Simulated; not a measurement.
Starting geometry of a relaxation: LaCl3, start shape: T-shaped.

```xyz
4

La    -0.7686     0.0000     0.0000
Cl    -0.7686     0.0000     3.0743
Cl    -0.7686     0.0000    -3.0743
Cl     2.3057     0.0000     0.0000
```
Charge 0, spin multiplicity 1.

Level of theory: PBE0-D3(BJ)/def2-TZVP with def2 ECPs, restricted.

After 9 energy evaluations the energy has fallen by 3.09 eV and the intended bonds are there, in a shape that is trigonal planar. The end point (D3h): probably a shallow saddle point (22i cm⁻¹; another run reaches a lower structure with the same bonds).

Final geometry:
Bonds (Å): La1–Cl2 2.603, La1–Cl3 2.603, La1–Cl4 2.603; angles (°): Cl2–La1–Cl3 120.0, Cl2–La1–Cl4 120.0, Cl3–La1–Cl4 120.0.

Spin–orbit coupling is left out, which matters for heavy atoms. Bonds are judged by distance (1.2 times the sum of covalent radii, 1.32 for bridging hydrogen, 1.5 where pieces are held stiffly; atoms across a flat four-ring of two O, N, S or halogen bridges, and doubly bridged s-block atoms, are not joined).
